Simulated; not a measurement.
The numbers below are computed, except where a source is named.
Task: Coulomb parameter of the 3d shell of the cobalt ion Co+ in the model configuration [Ar] 3d7 4s1, as a second difference U = [E(n + 0.5) + E(n - 0.5) - 2 E(n)] / (0.5)^2 with all orbitals relaxed. "Bare": the charge of the atom changes with n. "Screened": the 4s shell takes up the change at fixed total charge, which measures U(3d,3d) + U(4s,4s) - 2 U(3d,4s). Code: a radial shooting solver on a logarithmic mesh with Libxc functionals. Model: scalar-relativistic Kohn-Sham, PBE, spin-unpolarised, spherical densities, finite nucleus; Fermi nuclear charge, rms radius 3.7875 fm. Estimate both.

Result: U(bare) = 14.762 eV, U(screened by 4s) = 3.595 eV, against the Slater integral F0(3d,3d) = 24.388 eV with frozen orbitals.

Run times: 5 timed runs behind this took 0.11 to 0.13 s of wall time each (median 0.12 s), on one thread (processor not recorded).
